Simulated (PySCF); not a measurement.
From one molecule to another.

First species: C4H12GeOSi.
SMILES with atom numbers: `[GeH3:1][O:2][SiH2:3][CH:4]1[CH2:5][CH2:6][CH2:7]1` (hydrogens: H8, H9, H10 on Ge1; H11, H12 on Si3; H13 on C4; H14, H15 on C5; H16, H17 on C6; H18, H19 on C7)

Second species: C6H11O2P.
Atom-mapped SMILES: `[CH3:1][P:2]1(=[O:3])[CH2:4][CH2:5][C:6](=[O:7])[CH2:8][CH2:9]1` (hydrogens: H10, H11, H12 on C1; H13, H14 on C4; H15, H16 on C5; H17, H18 on C8; H19, H20 on C9)

Cartesian coordinates in Å at the PBE0-D3(BJ)/def2-SVP level; atoms count from 1:
```xyz
20
C6H11O2P angstrom
C      2.524   -0.156    0.115
P      0.905   -0.163   -0.697
O      0.939   -0.349   -2.185
C      0.042    1.363   -0.188
C     -1.415    1.286   -0.658
C     -2.171    0.098   -0.088
O     -3.213    0.237    0.505
C     -1.570   -1.277   -0.330
C     -0.122   -1.408    0.158
H      3.024   -1.114   -0.089
H      3.129    0.650   -0.324
H      2.439   -0.005    1.201
H      0.553    2.221   -0.653
H      0.104    1.486    0.906
H     -1.974    2.194   -0.392
H     -1.415    1.185   -1.758
H     -1.580   -1.455   -1.420
H     -2.226   -2.017    0.148
H      0.276   -2.406   -0.080
H     -0.054   -1.268    1.250
```

Levels: CAM-B3LYP/def2-SVPD for HOMO energy, LUMO energy, HOMO–LUMO gap and static isotropic polarisability; TDDFT CAM-B3LYP/def2-SVPD for lowest singlet excitation; TDA CAM-B3LYP/def2-SVPD for lowest triplet excitation (Tamm–Dancoff); ΔSCF CAM-B3LYP/def2-SVPD for vertical ionisation energy. Geometries: PBE0-D3(BJ)/def2-SVP. Each structure is a single optimised conformer of the isolated species, non-relativistic unless stated. Electronic properties by PySCF.

Dipoles, sizes and rotational constants follow the conformer. The torsions of the flexible species, by atom-mapped SMILES:
- `[GeH3:1][O:2][SiH2:3][CH:4]1[CH2:5][CH2:6][CH2:7]1`: Ge1–O2–Si3–C4 1°, O2–Si3–C4–C5 -53°

The conformers of `CP1(=O)CCC(=O)CC1` aren't listed.

Values for the first species:

* HOMO energy: -8.93 eV
* LUMO energy: 0.79 eV
* HOMO–LUMO gap: 9.72 eV
* Lowest singlet excitation: 6.80 eV
* Lowest triplet excitation (Tamm–Dancoff): 6.52 eV
* Static isotropic polarisability: 103.4 au
* Vertical ionisation energy: 9.55 eV

Task: Estimate the same properties for the second species, and the change in each.

Result: 
| property | first | second | second less first |
| --- | --- | --- | --- |
| HOMO energy | -8.93 eV | -8.83 eV | +0.10 eV |
| LUMO energy | 0.79 eV | 0.29 eV | -0.50 eV |
| HOMO–LUMO gap | 9.72 eV | 9.12 eV | -0.60 eV |
| lowest singlet excitation | 6.80 eV | 4.34 eV | -2.46 eV |
| lowest triplet excitation (Tamm–Dancoff) | 6.52 eV | 3.77 eV | -2.75 eV |
| static isotropic polarisability | 103.4 au | 95.1 au | -8.3 au |
| vertical ionisation energy | 9.55 eV | 9.59 eV | +0.04 eV |

On the first: The principal polarisabilities are 95.9, 104.4 and 109.8 au; their mean is the isotropic value. The 10 singlets span 6.80 to 8.35 eV, and their oscillator strengths add up to 0.20. The calculation is non-relativistic and has no spin–orbit coupling, an omission that weighs most on germanium.

On the second: The vertical singlet–triplet gap S1 − T1 is 0.57 eV (TDDFT singlet less Tamm–Dancoff triplet; S1: HOMO→LUMO, weight 0.75; T1: HOMO→LUMO, weight 0.73). The ΔSCF ionisation energy exceeds −ε(HOMO) by 0.76 eV with CAM-B3LYP.

Cost: of two timed runs behind this (TDDFT CAM-B3LYP/def2-SVPD; inputs of 19 to 20 atoms), the shorter took 7.1 min of wall time and the longer 7.7 min, on one thread of Arm Neoverse N1 or Arm Neoverse V1. The hosts were shared, so the times are rough.
